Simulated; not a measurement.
Cost and difference from CCSD(T) for [H3O2]+ (multiplicity 1, 80 basis functions): one start relaxed (with any descent from a saddle) and its vibrations computed at each level with the program in def2-TZVP; correlated levels with the program's default frozen cores. Costs are ratios of processor time on one shared machine, given to one figure, and levels within a factor of 2 count as equal; they include the program's searches for a lower electronic state, finite-difference vibrations and, for the cheapest levels, a share of start-up time. The cheapest run took about 10 core-seconds; the ratios of the correlated levels grow steeply with the size of the molecule.

End geometry at CCSD(T) (restricted):

```xyz
5

O      0.8451    -0.3599     0.2092
O     -0.4605     0.1970    -0.1311
H      1.2195    -0.4672    -0.6939
H     -0.4935     1.0620     0.3469
H     -1.1105    -0.4320     0.2688
```
Charge +1, spin multiplicity 1.

```
level    relative cost  geometry steps  largest bond-length difference (Å)  mean absolute wavenumber difference, modes matched by rank (cm⁻¹)
-------  -------------  --------------  ----------------------------------  -----------------------------------------------------------------
HF                   1               9                               0.064                                                                174
r2SCAN0              3               9                               0.036                                                                 55
MP2                  4               8                               0.020                                                                 22
CCSD(T)             30               9                  zero by definition                                                 zero by definition
```

CCSD(T) costs about 30 times the cheapest level here. Below it, the mean wavenumber difference runs from 22 cm⁻¹ (MP2) to 174 cm⁻¹ (HF).

CCSD(T) is a level with limits of its own, so these are differences from it and not errors.
